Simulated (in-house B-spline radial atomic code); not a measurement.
Successive ionisation energies of nobelium; each step leads to the configuration of the next row (after the last: [Ar] 3d10). Dirac energy differences include first-order Breit, QED and recoil terms. NIST's values go from ground level to ground level; the uncertainty of those that are theory runs from under 0.1 % in few-electron ions to several per cent in heavy many-electron ones. Computed with a radial B-spline atomic code at the basis-set limit: Dirac-Hartree-Fock, average of the configuration, finite nuclei.

| ion | configuration | ionisation energy (eV) | tabulated value (eV) | computed minus tabulated (eV) | highest orbital | largest mean radius (bohr) |
| --- | --- | --- | --- | --- | --- | --- |
| No67+ | [Ar] 3d10 4s2 4p5 | 5120.3 | 4930 | 190 | 4p3/2 | 0.26948 |
| No68+ | [Ar] 3d10 4s2 4p4 | ? | ? | ? | ? | ? |
| No69+ | [Ar] 3d10 4s2 4p3 | 5298.4 | 5110 | 188 | 4p3/2 | 0.26744 |
| No70+ | [Ar] 3d10 4s2 4p2 | 5388.2 | 5750 | -362 | 4p3/2 | 0.26643 |
| No71+ | [Ar] 3d10 4s2 4p1 | 5478.5 | 5850 | -371 | 4p3/2 | 0.26543 |
| No72+ | [Ar] 3d10 4s2 | ? | ? | ? | ? | ? |
| No73+ | [Ar] 3d10 4s1 | 6208.6 | 6210 | -1 | 4s1/2 | 0.24286 |

**Question.** Fill in the row of No68+.

**Answer.** ionisation energy (eV): 5209.1; tabulated value (eV): 5030; computed minus tabulated (eV): 179; highest orbital: 4p3/2; largest mean radius (bohr): 0.26845.

**Question.** Fill in the row of No72+.

**Answer.** ionisation energy (eV): 6109.1; tabulated value (eV): 6110; computed minus tabulated (eV): -1; highest orbital: 4s1/2; largest mean radius (bohr): 0.24373.

Where a p, d or f electron is removed, the computed value is a mean over both j, so it misses the tabulated one by a part of the spin-orbit splitting; averaging over terms and missing correlation add to the gap, relatively most at low charge.

Cost: 8 timed runs behind this took 0.41 to 0.91 s of wall time each (median 0.54 s), on one thread (processor not recorded).
